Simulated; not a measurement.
The numbers below are computed, except where a source is named.
Isoelectronic series with 60 electrons, each ion in its NIST ground configuration. Level of theory: Dirac Kohn-Sham, PBE, spin-unpolarised, spherical densities, point nucleus; open shells are shared between the two j in proportion to 2j + 1 (a radial shooting solver on a logarithmic mesh with Libxc functionals). Total energies (hartree) and orbital eigenvalues (eV) (* marks an orbital that is empty in some or all of the ions):

| ion | configuration | E (hartree) | 4f7/2 | 4f5/2 | 5p3/2* |
|---|---|---|---|---|---|
| Nd | [Xe] 4f4 6s2 | -9629.8752 | -1.5768 | -1.9794 | -21.1755 |
| Sm2+ | [Xe] 4f6 | -10433.8798 | -15.4574 | -16.0022 | -35.4542 |
| Gd4+ | [Xe] 4f6 | -11277.0828 | -53.1750 | -53.9993 | -65.6483 |
| Dy6+ | [Kr] 4d10 4f8 5s2 5p4 | -12158.7698 | -88.7432 | -89.7871 | -98.0358 |
| Er8+ | [Kr] 4d10 4f10 5s2 5p2 | -13081.1882 | -128.5683 | -129.8652 | -134.0307 |
| Yb10+ | [Kr] 4d10 4f12 5s2 | -14045.2694 | -172.4829 | -174.0705 | -173.4480 |
| Hf12+ | [Kr] 4d10 4f12 5s2 | -15051.5668 | -237.0958 | -239.1533 | -222.7530 |
| W14+ | [Kr] 4d10 4f12 5s2 | -16099.9494 | -309.8385 | -312.4450 | -277.1800 |
| Os16+ | [Kr] 4d10 4f12 5s2 | -17191.2149 | -390.3534 | -393.5957 | -336.5900 |
| Pt18+ | [Kr] 4d10 4f12 5s2 | -18326.2501 | -478.3949 | -482.3679 | -400.8958 |
| Hg20+ | [Kr] 4d10 4f13 5s1 | -19507.0481 | -561.5533 | -566.2469 | -465.8707 |
| Pb22+ | [Kr] 4d10 4f13 5s1 | -20733.3569 | -663.0597 | -668.6859 | -539.4593 |
| Po24+ | [Kr] 4d10 4f14 | -22008.8839 | -757.6728 | -764.2121 | -612.9846 |
| Rn26+ | [Kr] 4d10 4f14 | -23331.3840 | -872.3954 | -880.1023 | -695.8036 |
| Ra28+ | [Kr] 4d10 4f14 | -24703.6983 | -994.1725 | -1003.186 | -783.4123 |
| Th30+ | [Kr] 4d10 4f14 | -26127.3875 | -1122.948 | -1133.417 | -875.8090 |
| U32+ | [Kr] 4d10 4f14 | -27604.1781 | -1258.674 | -1270.760 | -972.9972 |
| Pu34+ | [Kr] 4d10 4f14 | -29135.9866 | -1401.314 | -1415.187 | -1074.984 |
| Cm36+ | [Kr] 4d10 4f14 | -30724.9490 | -1550.833 | -1566.675 | -1181.781 |

4f7/2 drops below 5p3/2 between Yb10+ and Hf12+. 4f5/2 drops below 5p3/2 between Er8+ and Yb10+.

Timing: 19 timed runs behind this took 0.17 to 0.24 s of wall time each (median 0.2 s), on one thread (processor not recorded).
